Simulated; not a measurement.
Mulliken charges of `FC[C@]1(F)O[C@@H]1F` from PBE/def2-TZVPP (PBE0-D4/def2-TZVP geometry).

```csv
atom,x (Å),y (Å),z (Å),charge (e)
F1,-1.064,-1.994,-0.404,-0.184
C2,-0.107,-1.222,0.205,0.069
C3,-0.467,0.223,0.084,0.236
F4,-1.594,0.538,0.753,-0.155
O5,-0.371,0.829,-1.175,-0.214
C6,0.490,1.283,-0.183,0.155
F7,1.792,0.999,-0.373,-0.158
H8,0.857,-1.399,-0.276,0.084
H9,-0.056,-1.497,1.262,0.073
H10,0.346,2.300,0.170,0.094
```

Task: By hand: the dipole of these point charges (1 e Å = 4.8032 D).

Result: Σ q r = (0.298, 0.105, 0.359) e Å, of length 0.478 e Å = 2.30 D.

Task: How does the dipole of the full density compare? (Best estimate.)

Result: The calculation gave: (0.300, 0.128, 0.327) e Å, 2.22 D; the point charges give 1.04 times that, at 4° from its direction.

Point charges leave out the atoms' own dipoles, such as those of lone pairs, and Mulliken's split depends on the basis, so the close match here is no proof of good charges.

Wall times of runs on this molecule (10 atoms): PBE0-D4/def2-TZVPP single point, 3 s; PBE0-D4/def2-TZVP relaxation, 27 s. They ran on 4 threads of Arm Neoverse V1. The hosts were shared, and the program was a development build.
